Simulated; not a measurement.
Isolated molecules relaxed with PBE0-D4/def2-TZVP; ΔE leaves out vibrations. CCSD(T)/CBS is the MP2 limit (def2-TZVPP, def2-QZVPP) plus CCSD(T) − MP2 in def2-TZVPP, frozen cores. Functionals use def2-TZVPP.

Reaction (isomerisation): `F[C@@H]1CC[C@H](F)O1` → `F[C@@H]1CO[C@@H](F)C1`

(1) Is it downhill or uphill in electronic energy at CCSD(T)/CBS, and by how much? (An estimate is asked.)

(2) What do these levels give: LDA (SPW92), PBE-D4, revPBE-D4, BLYP-D4, r2SCAN-D4, PBE0-D4, r2SCAN0-D4, PBE-QIDH, revPBE, BLYP, CCSD/def2-TZVPP, HF/def2-QZVPP? (Estimate.)

Largest T1 diagnostic among the species: 0.012.

Results:

(1) The calculation gave: Uphill: ΔE = +7.0 kcal/mol.

(2) The calculation gave: LDA (SPW92) 7.5, PBE-D4 7.0, revPBE-D4 7.0, BLYP-D4 6.4, r2SCAN-D4 7.4, PBE0-D4 7.3, r2SCAN0-D4 7.6, PBE-QIDH 7.7, revPBE 6.8, BLYP 6.2, CCSD/def2-TZVPP 7.4, HF/def2-QZVPP 7.2 kcal/mol.

At CCSD(T), def2-SVP lies +1.8 kcal/mol from the extrapolated value and def2-TZVPP +0.4 kcal/mol. Leaving LDA and LC-ωPBE aside and taking each functional with its dispersion term where it has one, the values spread over 1.3 kcal/mol, from BLYP-D4 to PBE-QIDH.

Wall-clock times of runs on species here (13 atoms): BLYP-D4/def2-TZVPP single point (2 runs), 2.5 to 3.3 s each; CCSD(T)/def2-TZVPP single point (2 runs), 12 to 19 min each. They ran on 4 threads of Arm Neoverse V2 or Intel Xeon Platinum 8259CL. The hosts were shared, and the program was a development build.
